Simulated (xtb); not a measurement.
Input for xtb:
```
$ xtb mol.xyz --gfn 1 --chrg -1 --uhf 3 --json

# file mol.xyz
8

O      0.65738853     0.78994277     1.57170001
P      0.05538012    -0.13965985     0.15998664
O      1.30239840    -0.33548730    -0.63760686
O     -1.18992861    -1.28382886    -0.80885675
O     -0.81182172     1.16052664    -0.36088528
H      1.59934532     0.73366670     1.43279398
H     -0.64615389    -2.04297136    -1.00115575
H     -1.44818583     0.75497630    -0.94624700
```

Q: This run sets the H3PO4 anion to a quartet, an excited state (the ground state is a doublet). Its highest electron is smeared over two close levels above zero energy, so it is unbound and only the small basis holds it: the result is the model's output, not a physical state of the anion. What does it give for the total energy, Mulliken partial charges in atom order?

A: 
```yaml
total_energy: -23.0204 Eh
partial_charges_in_atom_order: O1 -0.50, P2 0.40, O3 -0.43, O4 -0.49, O5 -0.45, H6 0.18, H7 0.12, H8 0.18
```
